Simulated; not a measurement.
A set of 12 reactions (group exchange), with CCSD(T)/CBS values in kJ/mol:

```tsv
reaction	ΔE
`C[CH](C)[Ga]([CH3])[Cl]` + `CC1CCCCC1` → `CCC1CCCCC1` + `C[CH2][Ga]([CH3])[Cl]`	-1.6
`OB([SiH3])OCF` + `[AlH2][O]C[SiH3]` → `[SiH3]C[O][AlH][SiH3]` + `OBOCF`	-38.9
`N=[CH][AlH][F]` + `O=CBF` → `F[BH][AlH][F]` + `N=CC=O`	24.7
`CC#[C][GeH2][OH]` + `S=C[SiH2]S` → `[OH][GeH2][SiH2]S` + `CC#CC=S`	13.7
`FB(S)S` + `N[CH2][GeH3]` → `FB(S)[CH2][GeH3]` + `NS`	50.4
`O=[CH][InH2]` + `B[SiH2]C` → `B[SiH2][CH2][InH2]` + `C=O`	-29.0
`BB(C)CC` + `CCSCC` → `CCSC(C)C` + `BB(C)C`	-12.9
`N=CC(O)=C[SiH3]` + `[CH3][GeH2][CH3]` → `[CH3][GeH]([CH3])[SiH3]` + `C=C(O)C=N`	-38.8
`CC#CS` + `FC(F)F` → `CC#CC(F)(F)F` + H₂S	-4.8
`BCBC` + `COCI` → `BCI` + `CBCOC`	1.9
`OB[TeH]` + `O[SiH2]F` → `O[SiH](F)[TeH]` + `BO`	-7.2
`C[SiH]1[O][Al]1[OH]` + `F[SiH]1CN1` → `C[C@@H]1N[Si@@H]1F` + `[OH][Al]1[O][SiH2]1`	38.4
```

Isolated molecules relaxed with PBE0-D4/def2-TZVP; ΔE leaves out vibrations. CBS: MP2 limit from def2 TZ/QZ plus the TZ coupled-cluster correction, frozen cores. This one scheme is used for every species. Functionals use def2-TZVPP. B3LYP here is the variant with VWN-RPA as its local correlation; programs differ in this. def2 core potentials past Kr. For Ga, Ge, I, In, Te outer-core shells are correlated without core-valence functions, which leaves a few kJ/mol of doubt a bond. Scalar relativity is left out up to krypton. One conformer a species, not always the lowest. Close contacts that the SMILES don't draw, and that count in the energies: I···B 2.50 Å in `BCI`.

(1) Give the mean, mean absolute and largest difference (level minus CCSD(T)/CBS, kJ/mol) for: PBE-D4, r2SCAN-D4, PBE0-D4, B3LYP-D4, ωB97X-V, ωB97M-V, PBE, r2SCAN, B3LYP, MP2/def2-TZVPP, CCSD/def2-TZVPP, HF/def2-QZVPP, HF/CBS(def2), CCSD/CBS(def2). (An estimate is asked.)

The largest T1 diagnostic in the set is 0.017, for `O=[CH][InH2]` (customary mark 0.02).

CCSD(T)/CBS is a level of theory with its own doubt, and the functionals carry their triple-zeta basis error, so these figures describe this set and don't rank the functionals.

Results:

(1) The program gave:
```tsv
level	mean	mean absolute	largest
PBE-D4	-2.3	8.0	-35.0
r2SCAN-D4	-0.3	5.5	-24.3
PBE0-D4	-2.3	6.3	-24.9
B3LYP-D4	0.3	5.1	-20.4
ωB97X-V	0.3	3.2	12.5
ωB97M-V	0.7	3.1	10.3
PBE	-1.5	8.6	-34.0
r2SCAN	0.0	5.7	-24.2
B3LYP	1.7	5.9	27.5
MP2/def2-TZVPP	1.4	2.4	4.1
CCSD/def2-TZVPP	1.3	2.2	7.3
HF/def2-QZVPP	4.5	6.2	20.7
HF/CBS(def2)	4.5	6.2	20.7
CCSD/CBS(def2)	0.4	0.9	3.5
```

Wall times of runs on species here (3 to 24 atoms): PBE-D4/def2-TZVPP single point (48 runs), 0.2 to 15 s each on 2 to 5 threads, plus one NVIDIA H100 GPU for 6 of the runs; wB97X-V/def2-TZVPP single point (48 runs), 0.45 to 22 s each on 2 to 5 threads, plus one NVIDIA H100 GPU for 6 of the runs; CCSD(T)/def2-QZVPP single point (6 runs), 5.5 to 44 s each on 2 to 4 threads, plus one NVIDIA H100 GPU for 2 of the runs; PBE0-D4/def2-TZVP vibrational analysis (35 runs), 2.9 s to 4.2 min each on 2 to 4 threads, plus one NVIDIA H100 GPU for 2 of the runs. They ran on various AMD EPYC, Arm Neoverse and Intel Xeon processors (where recorded). Some hosts and some GPUs were shared, and the program was a development build.
